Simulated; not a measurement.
Program: an electronic-structure code.

Input:

```yaml
crystal:
  periodic: [false, false, false]
  atoms:
    - { symbol: Si, position_ang: [-1.1742, -0.1075, -0.2494] }
    - { symbol: "N", position_ang: [0.2492, -1.3849, -1.1809] }
    - { symbol: H, position_ang: [-2.1376, -1.1271, -0.6575] }
    - { symbol: H, position_ang: [-1.9708, 0.5369, 0.8539] }
    - { symbol: Si, position_ang: [-0.1611, 1.6921, -1.2784] }
    - { symbol: H, position_ang: [0.5203, -1.4769, 0.1262] }
    - { symbol: O, position_ang: [-0.0125, -1.0182, 1.1961] }
    - { symbol: C, position_ang: [0.7054, -0.2182, 2.0737] }
    - { symbol: H, position_ang: [-0.0155, -2.2917, -1.5376] }
    - { symbol: H, position_ang: [1.0539, -1.0459, -1.6897] }
    - { symbol: H, position_ang: [1.2211, 1.9531, -0.8395] }
    - { symbol: H, position_ang: [-0.0786, 1.5538, -2.738] }
    - { symbol: H, position_ang: [-0.891, 2.9427, -1.0436] }
    - { symbol: H, position_ang: [1.3592, 0.4882, 1.546] }
    - { symbol: H, position_ang: [0.0126, 0.3559, 2.6976] }
    - { symbol: H, position_ang: [1.3195, -0.8522, 2.7212] }
magnetization:
  spin_polarized: true
basis:
  gaussian: { orbitals: STO-3G }
hamiltonian:
  xc: cam_b3lyp
md:
  timestep: 0.5
  n_steps: 25
  ensemble: nvt_langevin
  initial_velocities: maxwell_boltzmann
  seed: 795282
```

Launched with:

```bash
$ dft run input.yaml --threads 1 --pin off --max-ram 2048MiB --backend cpu --events-out ev --progress --plain --runs-dir out
```

Question: Does this input run?

Answer: The program refused the input.

```
Error: invalid value for `md.temperature`: is required — the nvt_* ensembles, npt_langevin and the maxwell_boltzmann velocity draw need a target temperature in K
```

The CAM-B3LYP/STO-3G dynamics run behind this (16 atoms in its input) lasted 0.02 s of wall time on one thread of Intel Xeon 6975P-C (Granite Rapids). The host was shared, so the time is rough. The program was a development build.
